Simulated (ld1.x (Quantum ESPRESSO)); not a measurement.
# Building the RRKJ potential for At (LDA (PZ), fully relativistic).

```
Element                 : astatine (At)
Generator               : ld1.x (Quantum ESPRESSO) 7.5
Type                    : norm-conserving RRKJ (Kleinman–Bylander form)
Functional              : LDA (PZ)
Relativity              : fully relativistic
Frozen core             : [Xe] 4f14
Valence charge          : 17
Reference configuration : 5d10 6s1.5 6p5.5
Partial waves           : 6p (bound): rc 1.75 bohr; 5d (bound): rc 1.85 bohr; 6s (bound): rc 1.65 bohr
Local potential         : the s channel
Core correction         : none
```

Open shells are filled in proportion to 2j + 1 (rel_dist='average').

All-electron outer shells of the reference configuration (LDA (PZ), scalar-relativistic, ld1.x):

```
shell  level (eV)  outermost node (bohr)  outermost maximum (bohr)
   5s     -187.57                   0.43                      0.74
   5p     -117.74                   0.46                      0.81
   5d      -40.51                   0.49                      0.97
   6s      -20.15                   0.93                      1.70
   6p       -7.16                   1.07                      2.16
```

Calculated quality:

```json
{"Cutoffs needed": "50 Ry and 70 Ry (the cutoffs (Ry, on a coarse ladder) from which the occupation-weighted sum of valence levels, in a spherical-Bessel basis at the reference potential, stays within 10 and 1 mRy of its value at 400 Ry)", "Ghost test": "no extra level below or beside the all-electron valence levels (p1/2, p3/2, d3/2, d5/2, s tested) (spherical-Bessel basis up to 400 Ry, 20 bohr box)", "Largest excitation error": "+60 meV (all-electron minus pseudo) for 5d10 6s2 6p1, out of 7 test configurations"}
```

Generation and tests took about 1.9 s on one core of a shared server CPU.
